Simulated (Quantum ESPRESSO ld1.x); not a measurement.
Results of a calculation; reference values are marked as such.
Task: The aim is neutral dysprosium in [Xe] 4f10 6s2. This ld1.x (Quantum ESPRESSO 7.5) run was made with `OMP_NUM_THREADS=1 ld1.x < ld1.in > ld1.out`. Can the result be used? Name any fault.

```
 &input
    zed=66.0,
    iswitch=1,
    rel=2,
    dft='PBE',
    config='[Yb] 4f10 6s2',
    lsmall=.true.,
    prefix='ld1',
    max_out_wfc=37,
    file_charge='ld1.rho',
 /
```

Output (excerpt):

```
     Program LD1 v.7.5 starts

 %%%%%%%%%%%%%%%%%%%%%%%%%%%%%%%%%%%%%%%%%%%%%%%%%%%%%%%%%%%%%%%%%%%%%%%%%%%%%%
     Error in routine el_config (1):
     wrong core: Yb
 %%%%%%%%%%%%%%%%%%%%%%%%%%%%%%%%%%%%%%%%%%%%%%%%%%%%%%%%%%%%%%%%%%%%%%%%%%%%%%

     stopping ...
```

Result: No (refused). The line at issue: config='[Yb] 4f10 6s2'. The program stops in el_config with "wrong core: Yb": the cores known are He, Ne, Ar, Kr, Xe, Hg and Rn. The sound input gives -12168.29 hartree.
